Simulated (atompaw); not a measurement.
## silicon (Si) PAW (atompaw): all-electron and pseudo phase curves

silicon, PAW, made with atompaw 4.2.0.5 (PBE, scalar-relativistic). Core [Ne], reference 3s2 3p0 (charge +2). Waves: 3s (bound): rc 1.65 bohr; 3s channel at 1.25 Ry: rc 1.70 bohr; 3p (bound, empty): rc 1.65 bohr; 3p channel at -0.3 Ry: rc 1.70 bohr; 3d channel at 0.05 Ry: rc 1.70 bohr; 3d channel at 2.65 Ry: rc 1.70 bohr. Local part: bessel scheme, radius 1.15 bohr. Core correction: smooth core density matched at 1.40 bohr. Augmentation charge: besselshape compensation charge, radius 1.65 bohr; PAW radius 1.70 bohr; waves and projectors: custom rrkj vanderbiltortho.

The phase is arctan(r·u′/u) with u = r·R(r), unwrapped; energies in Ry, scanned from -4 to 5 Ry. A pole is an energy at which the radial function vanishes at the test radius. The pseudo phase is shifted by a multiple of π to meet the all-electron one at the reference energy, and phase errors are pseudo minus all-electron; the curves can meet again beyond the range given. Levels narrower than the energy grid can be missing from the lists of poles.

```json
{"channel": "s", "radius (bohr)": "1.71", "reference energy (Ry)": "-2.10", "poles, all-electron": "2.78", "poles, pseudo": "2.77", "unbroken range about the reference energy with phases within 0.05 rad": "the whole range", "phase error 1 Ry above the reference energy (rad)": "-0.000"}
{"channel": "p", "radius (bohr)": "1.71", "reference energy (Ry)": "-1.51", "poles, all-electron": "3.65", "poles, pseudo": "3.66", "unbroken range about the reference energy with phases within 0.05 rad": "the whole range", "phase error 1 Ry above the reference energy (rad)": "-0.000"}
{"channel": "d", "radius (bohr)": "1.71", "reference energy (Ry)": "0.05", "poles, all-electron": "3.60", "poles, pseudo": "3.60", "unbroken range about the reference energy with phases within 0.05 rad": "the whole range", "phase error 1 Ry above the reference energy (rad)": "+0.000"}
```

Note: ghost state, extra bound levels that the all-electron valence spectrum of the same l lacks: p at -308.4 eV. A true bound ghost makes a file unfit for plane-wave use.

Phases in the s channel:

| E (Ry) | all-electron | pseudo |
| --- | --- | --- |
| -4.00 | 1.007 | 1.006 |
| -3.52 | 0.891 | 0.890 |
| -3.04 | 0.708 | 0.708 |
| -2.56 | 0.406 | 0.406 |
| -2.08 | -0.055 | -0.055 |
| -1.60 | -0.554 | -0.554 |
| -1.12 | -0.911 | -0.911 |
| -0.64 | -1.128 | -1.128 |
| -0.16 | -1.263 | -1.264 |
| 0.32 | -1.354 | -1.354 |
| 0.80 | -1.419 | -1.419 |
| 1.28 | -1.468 | -1.468 |
| 1.76 | -1.507 | -1.507 |
| 2.24 | -1.540 | -1.540 |
| 2.72 | -1.568 | -1.568 |
| 3.20 | -1.593 | -1.594 |
| 3.68 | -1.615 | -1.618 |
| 4.16 | -1.637 | -1.642 |
| 4.64 | -1.659 | -1.668 |

Time and hardware: the atompaw run behind this took 0.62 s of wall time on one thread (processor not recorded).
